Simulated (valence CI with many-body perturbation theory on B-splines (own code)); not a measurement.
**Energy levels of Hs37+**

Method: valence CI with perturbative core correlation (CI+MBPT): three valence electrons over a frozen Dirac-Fock core [Xe] 4f14, radial functions for each j: 7 s, 7 p, 8 d, 6 f, 4 g, 1 h, with the one-electron correlation potential Σ1, the two-electron term Σ2, the three-electron term Σ3, Breit, model QED; selected CI, second order for the rest, scaled by the run's own slope (own B-spline code, finite nucleus).

The last digits are not significant, and no measured levels were compared; by estimate large intervals hold to a few tenths of a per cent, small ones and those within an open d or f shell to about a per cent. Only levels of the ground parity were solved; by the run's estimate the other parity begins above the list, which can be wrong where configurations are misplaced.

Levels 1 to 19 of 19, with energies above the lowest level, (5d3/2^3) J=3/2. "Leading %" is the weight of the configuration and term that name the level; weights of strongly mixed levels are sums over their largest components and can fall short, so below about 35 % the name and the second component can differ from the true leading terms, or belong to a minority configuration. In the jj column 3d3/2^4 stands for four electrons in 3d with j = 3/2. Lifetimes count E1, E2, E3, M1 and M2 decay at the calculated energies, and are blank where another channel may lead or the interval is too uncertain; long ones can be off by a factor of two.

```tsv
No.	Configuration	Term	J	E (eV)	Leading %	Leading jj	g	Lifetime
1	5d³	²D	3/2	0.00	41	5d3/2^3 (99 %)	0.750	
2	5d³	⁴F	5/2	29.61	80	5d3/2^2 5d5/2 (100 %)	1.063	3.31 μs
3	5d³	⁴P	3/2	31.21	38	5d3/2^2 5d5/2 (99 %)	1.165	4.25 μs
4	5d³	⁴P	1/2	32.90	56	5d3/2^2 5d5/2 (100 %)	1.793	11.2 μs
5	5d³	²H	9/2	32.90	49	5d3/2^2 5d5/2 (100 %)	1.031	8990 s
6	5d³	²G	7/2	32.93	50	5d3/2^2 5d5/2 (99 %)	1.037	1.05 ms
7	5d³	²D	5/2	40.01	49	5d3/2^2 5d5/2 (98 %)	1.217	40.9 μs
8	5d³	⁴F	7/2	61.94	71	5d3/2 5d5/2^2 (99 %)	1.139	1.91 μs
9	5d³	⁴F	9/2	63.61	49	5d3/2 5d5/2^2 (99 %)	1.135	3.25 μs
10	5d³	⁴P	3/2	64.74	40	5d3/2 5d5/2^2 (100 %)	1.106	1.72 μs
11	5d³	²P	1/2	65.64	56	5d3/2 5d5/2^2 (100 %)	1.537	2.55 μs
12	5d³	⁴P	5/2	65.77	47	5d3/2 5d5/2^2 (98 %)	1.331	3.01 μs
13	5d³	²H	11/2	66.50	100	5d3/2 5d5/2^2 (100 %)	1.087	8.35 μs
14	5d³	²D	5/2	68.84	44	5d3/2 5d5/2^2 (99 %)	1.080	5.21 μs
15	5d³	²F	7/2	68.86	75	5d3/2 5d5/2^2 (99 %)	1.083	6.56 μs
16	5d³	²D	3/2	74.91	84	5d3/2 5d5/2^2 (98 %)	0.860	3.67 μs
17	5d³	²G	9/2	95.91	48	5d5/2^3 (99 %)	1.177	1.67 μs
18	5d³	²P	3/2	99.61	45	5d5/2^3 (99 %)	1.167	1.61 μs
19	5d³	²D	5/2	102.70	58	5d5/2^3 (98 %)	1.178	1.41 μs
```

The ionisation energy to 5d² ³F2 of the next ion comes out as 1295.8 eV (NIST: 1294 ± 4 eV (theoretical)). All 19 levels together are meant to be complete up to 106.81 eV.

Run time: the calculation behind this took 61 s of wall time on one thread of Arm Neoverse V1. The host was shared with other jobs.
